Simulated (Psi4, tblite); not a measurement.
Approach curve of the dimer C4H12Si ··· H2O (SMILES C[Si](C)(C)C and O), singlet. Monomers: optimised at B3LYP-D3(BJ) (def2-SVP and def2-TZVP), held rigid. Orientation: a higher rigid-body minimum at GFN2-xTB. The monomers approach along the line of their centres of mass (distance R); nothing else relaxes.

Geometry at R = 3.98 Å (first 17 atoms: monomer A):
```
20

C     -0.3926    -1.2005    -1.4051
Si     0.0000     0.0000     0.0000
C      0.0012     1.7685    -0.6647
C     -1.3089    -0.1636     1.3525
C      1.7004    -0.4044     0.7173
H     -1.3821    -0.9901    -1.8439
H     -0.3991    -2.2436    -1.0476
H      0.3549    -1.1270    -2.2123
H      0.2314     2.4939     0.1332
H     -0.9815     2.0357    -1.0876
H      0.7542     1.8945    -1.4602
H     -2.3139     0.0721     0.9648
H     -1.3374    -1.1889     1.7572
H     -1.1032     0.5224     2.1909
H      1.7310    -1.4328     1.1140
H      2.4875    -0.3173    -0.0501
H      1.9582     0.2811     1.5416
O      2.9452    -0.0250    -2.7580
H      2.9502    -0.9625    -2.5389
H      2.1719     0.3351    -2.3119
```

- GFN2-xTB (tblite)
- SAPT0/jun-cc-pVDZ, frozen core (Psi4)

Interaction energies in kcal/mol; the last columns give the difference from SAPT0:

```json
[
 {"R / Å": "3.62", "GFN2-xTB": "-1.06", "SAPT0/jun-cc-pVDZ": "2.48", "GFN2-xTB − SAPT0/jun-cc-pVDZ": "-3.53"},
 {"R / Å": "3.78", "GFN2-xTB": "-1.55", "SAPT0/jun-cc-pVDZ": "1.41", "GFN2-xTB − SAPT0/jun-cc-pVDZ": "-2.96"},
 {"R / Å": "3.98", "GFN2-xTB": "-1.70", "SAPT0/jun-cc-pVDZ": "0.65", "GFN2-xTB − SAPT0/jun-cc-pVDZ": "-2.35"},
 {"R / Å": "4.16", "GFN2-xTB": "-1.61", "SAPT0/jun-cc-pVDZ": "0.28", "GFN2-xTB − SAPT0/jun-cc-pVDZ": "-1.89"},
 {"R / Å": "4.41", "GFN2-xTB": "-1.34", "SAPT0/jun-cc-pVDZ": "0.06", "GFN2-xTB − SAPT0/jun-cc-pVDZ": "-1.40"},
 {"R / Å": "4.68", "GFN2-xTB": "-1.03", "SAPT0/jun-cc-pVDZ": "0.00", "GFN2-xTB − SAPT0/jun-cc-pVDZ": "-1.03"},
 {"R / Å": "4.97", "GFN2-xTB": "-0.75", "SAPT0/jun-cc-pVDZ": "0.01", "GFN2-xTB − SAPT0/jun-cc-pVDZ": "-0.76"},
 {"R / Å": "5.46", "GFN2-xTB": "-0.43", "SAPT0/jun-cc-pVDZ": "0.04", "GFN2-xTB − SAPT0/jun-cc-pVDZ": "-0.47"},
 {"R / Å": "6.20", "GFN2-xTB": "-0.20", "SAPT0/jun-cc-pVDZ": "0.06", "GFN2-xTB − SAPT0/jun-cc-pVDZ": "-0.26"},
 {"R / Å": "7.19", "GFN2-xTB": "-0.09", "SAPT0/jun-cc-pVDZ": "0.05", "GFN2-xTB − SAPT0/jun-cc-pVDZ": "-0.13"},
 {"R / Å": "8.50", "GFN2-xTB": "-0.04", "SAPT0/jun-cc-pVDZ": "0.03", "GFN2-xTB − SAPT0/jun-cc-pVDZ": "-0.07"}
]
```

GFN2-xTB is furthest from SAPT0/jun-cc-pVDZ at 3.62 (-3.53 kcal/mol, below); its mean absolute difference over the points is 1.35 kcal/mol.
